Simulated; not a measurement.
Born–Oppenheimer molecular dynamics of C$_{4}$H$_{9}$AlO (15 atoms, charge 0, multiplicity 1). It goes on from the last frame of an earlier run, with new velocities.

Method: RKS PBE0/STO-3G.

- ensemble: NVE (velocity Verlet)
- time step: 0.5 fs
- steps asked: 204
- starting velocities drawn for: 300 K
- masses: H 2.014 u
- seed: 211919

First frame:

```xyz
15
Properties=species:S:1:pos:R:3
C 0.758 -3.083 -0.023
Al 0.944 -1.322 -0.700
C -0.082 0.080 0.088
C -0.139 1.308 -0.442
C -1.020 2.449 0.107
O -1.469 2.233 1.467
H -0.104 -3.596 -0.470
H 1.669 -3.657 -0.281
H 0.657 -3.162 1.050
H 1.827 -0.980 -1.883
H -0.771 -0.114 0.945
H 0.454 1.571 -1.343
H -1.940 2.486 -0.459
H -0.515 3.419 -0.003
H -0.631 1.846 1.905
```

Q: What does the run give?

A: The run went to its last step.

```yaml
steps_done: 204
time_covered: 102 fs
mean_temperature_over_the_second_half: 203 K
spread_of_the_potential_energy_over_the_second_half: 2.3 meV per atom
mean_potential_energy_of_the_second_half_above_the_start: 10.9 meV per atom
```

The conserved energy stayed within 0.065 meV per atom of its start (net change 0.013 meV per atom), so the integration is sound. A run of 0.1 ps of so small a system gives no equilibrium averages. Limits of this set-up: minimal basis.

Q: What happens to the structure?

A: The same pairs are bonded in the first frame and the last. Pairs count as bonded within 1.25 times the sum of covalent radii (0.12 Å more for H–H). This is one draw of velocities; another would differ in detail.

Q: How do temperature and energy run in time?

A: 
```
time (fs)  T (K)  potential energy less start (eV)  conserved less start (meV/atom)
        0    300                             0.000                             0.00
        3    223                             0.130                             0.03
        6    132                             0.283                             0.06
        9    167                             0.224                             0.03
       12    208                             0.156                             0.03
       15    251                             0.082                             0.03
       18    261                             0.066                             0.00
       21    170                             0.219                             0.06
       24    181                             0.201                             0.04
       27    240                             0.102                             0.01
       30    222                             0.131                             0.02
       33    175                             0.211                             0.06
       36    219                             0.137                             0.01
       39    193                             0.181                             0.03
       42    157                             0.241                             0.04
       45    156                             0.243                             0.03
       48    148                             0.256                             0.04
       51    172                             0.216                             0.04
       54    226                             0.125                             0.01
       57    208                             0.156                             0.02
       60    160                             0.236                             0.06
       63    201                             0.166                             0.02
       66    209                             0.154                             0.02
       69    188                             0.189                             0.04
       72    207                             0.156                             0.02
       75    199                             0.170                             0.03
       78    169                             0.221                             0.05
       81    201                             0.168                             0.03
       84    227                             0.122                             0.02
       87    209                             0.154                             0.05
       90    222                             0.131                             0.02
       93    194                             0.179                             0.04
       96    185                             0.194                             0.05
       99    239                             0.103                             0.02
      102    227                             0.123                             0.01
```

Run time: 9 min on 1 thread of Arm Neoverse V2, on a shared host, peak memory 0.11 GiB.
